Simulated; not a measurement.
Results of a calculation; reference values are marked as such.
A nucleus of charge 88.6 with 88 electrons, configuration [Rn] 7s2.

Level of theory: Dirac Kohn-Sham, BLYP, spin-unpolarised, spherical densities, finite nucleus; Fermi nuclear charge, rms radius 5.6697 fm (a radial shooting solver on a logarithmic mesh with Libxc functionals).

Energy parts (hartree):
| part | energy |
|---|---|
| total | -25479.0539 |
| kinetic | 30584.4772 |
| electron-nucleus | -65194.2314 |
| Hartree | 9578.6253 |
| exchange-correlation | -447.9250 |

Orbitals (lengths in bohr, moments of r in powers of bohr):
orbital  occ.  eigenvalue (hartree)      <r>  small-component weight
1s1/2       2             -3881.493  0.01443                1.17e-01
2s1/2       2             -714.6997  0.05986                2.73e-02
2p1/2       2             -688.8846  0.04867                2.74e-02
2p3/2       4             -572.0415  0.05844                2.35e-02
3s1/2       2             -177.9107   0.1557                9.31e-03
3p1/2       2             -166.0622   0.1465                9.27e-03
3p3/2       4             -139.4174   0.1641                8.13e-03
3d3/2       4             -120.1779   0.1419                8.02e-03
3d5/2       6             -114.6681   0.1471                7.73e-03
4s1/2       2             -44.06308   0.3401                3.32e-03
4p1/2       2             -38.76586   0.3391                3.23e-03
4p3/2       4             -31.95659   0.3749                2.78e-03
4d3/2       4             -23.38655   0.3737                2.58e-03
4d5/2       6             -22.12304   0.3847                2.47e-03
4f5/2       6             -10.89625   0.3796                2.12e-03
4f7/2       8             -10.57966   0.3852                2.08e-03
5s1/2       2              -9.43877   0.7219                1.02e-03
5p1/2       2              -7.45034   0.7558                9.25e-04
5p3/2       4              -5.93434   0.8365                7.79e-04
5d3/2       4              -3.03342   0.9585                5.93e-04
5d5/2       6              -2.81581   0.9887                5.61e-04
6s1/2       2              -1.53738    1.630                2.33e-04
6p1/2       2              -0.99432    1.844                1.81e-04
6p3/2       4              -0.76134    2.086                1.42e-04
7s1/2       2              -0.24071    4.205                3.52e-05

The highest occupied level is 7s1/2 at -6.550 eV. The electron density at the nucleus is 4.687e+06 e/bohr^3. Summed over all electrons, <r^2> = 95.06 bohr^2, which gives a Langevin (diamagnetic) susceptibility term of -75.3 x 10^-6 cm^3/mol. The density falls to 0.001 e/bohr^3 at r = 5.29 bohr.

Timing: the run behind this needed 0.16 s of wall time on one thread (processor not recorded).
